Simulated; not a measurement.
Born–Oppenheimer molecular dynamics of BCl3H4Si (9 atoms, charge 0, multiplicity 1). It starts at the highest image of a converged band. Of that band: Neighbouring images differ by up to 2.5 eV, so the band resolves the path poorly. A vibrational analysis at the climbing image gives one clearly imaginary mode, 1429i cm⁻¹: a first-order saddle point.

Theory: RHF/def2-mTZVP.

| Quantity | Value |
| --- | --- |
| ensemble | NVE (velocity Verlet) |
| time step | 0.5 fs |
| steps asked | 200 |
| starting velocities drawn for | 300 K |
| seed | 10405 |

First frame:

```xyz
9
Properties=species:S:1:pos:R:3
B -0.095 -0.338 0.135
Cl 0.346 0.764 2.037
Cl 1.193 0.085 -1.013
Cl -1.797 -0.014 -0.261
Si 0.132 -2.442 0.757
H -0.180 -3.011 -0.557
H 1.502 -2.749 1.182
H -0.853 -2.828 1.775
H 0.246 -0.675 1.447
```

What does the run give?

The run went to its last step.

| Property | Result |
| --- | --- |
| steps done | 200 |
| time covered | 100 fs |
| mean temperature over the second half | 2829 K |
| spread of the potential energy over the second half | 34.1 meV per atom |
| mean potential energy of the second half above the start | -254.3 meV per atom |

The conserved energy stayed within 0.5 meV per atom of its start (net change -0.13 meV per atom), so the integration is sound. The system heated up, since it started high on the potential surface and ran downhill. A run of 0.1 ps of so small a system gives no equilibrium averages. The orbitals stay closed-shell, which can raise the energy where a bond breaks towards radicals; this wasn't checked here.

What happens to the structure?

The step under study would form B1–Si5, Cl2–H9 and break B1–Cl2, Si5–H9. These pairs go: B1–Si5 2.21 → 5.36 Å, Cl2–H9 1.56 → 6.11 Å, B1–Cl2 2.24 → 1.67 Å, Si5–H9 1.90 → 1.56 Å. In the last frame they stand as before the step (other bonds may differ from the relaxed reactants and products). Also parted: B1–H9 1.40 → 5.80 Å. It ends as BCl3 + H4Si. Pairs count as bonded within 1.25 times the sum of covalent radii (0.12 Å more for H–H). Another seed would give other details.

How do temperature and energy run in time?


```csv
time (fs),T (K),potential energy less start (eV),conserved less start (meV/atom)
0.0,300,0.000,0.00
3.0,261,0.035,0.04
6.0,343,-0.038,0.08
9.0,697,-0.361,-0.16
12.0,704,-0.364,0.23
15.0,1344,-0.949,-0.43
18.0,1668,-1.238,-0.10
21.0,2112,-1.640,-0.14
24.0,2052,-1.586,-0.10
27.0,1817,-1.373,-0.03
30.0,1655,-1.226,0.05
33.0,1869,-1.421,-0.11
36.0,2174,-1.696,-0.10
39.0,2405,-1.905,-0.09
42.0,2396,-1.897,-0.02
45.0,2431,-1.930,-0.14
48.0,2281,-1.792,0.03
51.0,2356,-1.861,-0.07
54.0,2441,-1.937,0.07
57.0,3018,-2.460,-0.10
60.0,3322,-2.736,-0.20
63.0,3023,-2.465,-0.09
66.0,2716,-2.185,0.04
69.0,2937,-2.386,-0.05
72.0,3274,-2.692,-0.20
75.0,2978,-2.423,0.00
78.0,2787,-2.252,-0.10
81.0,2518,-2.007,-0.01
84.0,2299,-1.808,0.04
87.0,2415,-1.914,-0.07
90.0,2512,-2.000,0.09
93.0,3024,-2.466,-0.13
96.0,3273,-2.690,-0.08
99.0,3208,-2.632,-0.10
```

The run took 3.3 min on 4 threads of Arm Neoverse V1, with other jobs on the host, peak memory 0.28 GiB.
